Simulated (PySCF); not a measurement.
Start geometry of (MeGaO)3 ring (C3H9Ga3O3) from GFN2-xTB (Å):
```
atom  x, y, z in Å
Ga1   -0.1863   -1.7976    0.5585
C2    -0.5279   -3.6347    1.1682
O3     0.5230   -1.3188   -0.9995
Ga4    0.9549    0.3446   -1.5947
C5     1.7828    0.6955   -3.3641
O6     0.2157    1.6466   -0.5426
Ga7   -0.5897    1.3788    1.0108
C8    -1.2343    2.9208    2.1465
O9    -0.8312   -0.3035    1.5353
H10   -1.4687   -3.6993    1.7279
H11   -0.5235   -4.2934    0.3409
H12    0.3112   -3.8878    1.8744
H13    1.1699    1.5310   -3.8878
H14    1.7637   -0.1871   -3.9030
H15    2.7931    1.0172   -3.1333
H16   -2.2457    2.6754    2.6073
H17   -0.5673    3.1117    2.9623
H18   -1.3959    3.8175    1.5704
```

What comes out of this run: PySCF, PBE0-D3(BJ)/def2-SVP geometry optimisation, gas phase?

```
atom  x, y, z in Å
Ga1   -0.2705   -1.7338    0.5552
C2    -0.4841   -3.5664    1.1748
O3     0.5249   -1.3192   -0.9955
Ga4    0.8020    0.3367   -1.6196
C5     1.7458    0.6919   -3.2837
O6     0.1582    1.6378   -0.5696
Ga7   -0.6468    1.3996    1.0126
C8    -1.2485    2.8747    2.1308
O9    -0.8326   -0.3160    1.4948
H10   -1.4302   -3.6811    1.7222
H11   -0.4589   -4.2665    0.3285
H12    0.3399   -3.8185    1.8599
H13    1.2360    1.4796   -3.8565
H14    1.8149   -0.2199   -3.8923
H15    2.7646    1.0422   -3.0578
H16   -2.2060    2.6269    2.6103
H17   -0.5074    3.0552    2.9245
H18   -1.3576    3.7938    1.5391
```

The energy falls by 12.3 kcal/mol over 7 energy and gradient evaluations, the largest force component goes from 0.0587 to 1.2e-04 Eh/bohr, and the atoms move by 0.077 Å rms after alignment. The bond that changes most is Ga1–O9 (ends: gallium bonded to C and 2 O; oxygen bonded to 2 Ga), which shortens by 0.107 Å. Bonds longer at the end by more than 0.005 Å: 8 of 18; shorter: 9. Among the angles that change most is Ga4–C5–H15, from 104.5° to 109.4°. Among the dihedrals that turn most is Ga1–O3–Ga4–O6, from -14° to -2°. Rotational constants go from 646.9, 636.9, 323.1 to 659.2, 659.0, 331.7 MHz. The orientation of the end geometry is arbitrary; only internal coordinates are fixed.

The run used 225 basis functions and 48 SCF cycles in all. The run took 1.9 min wall, 4.5 min CPU on Intel Xeon 6975P-C, 2 threads, shared host with 192 logical CPUs at a one-minute load of 48, and the process peaked at 1.6 GiB of memory.

Whether it is a minimum is left open (no frequencies). One conformer, not necessarily the lowest.
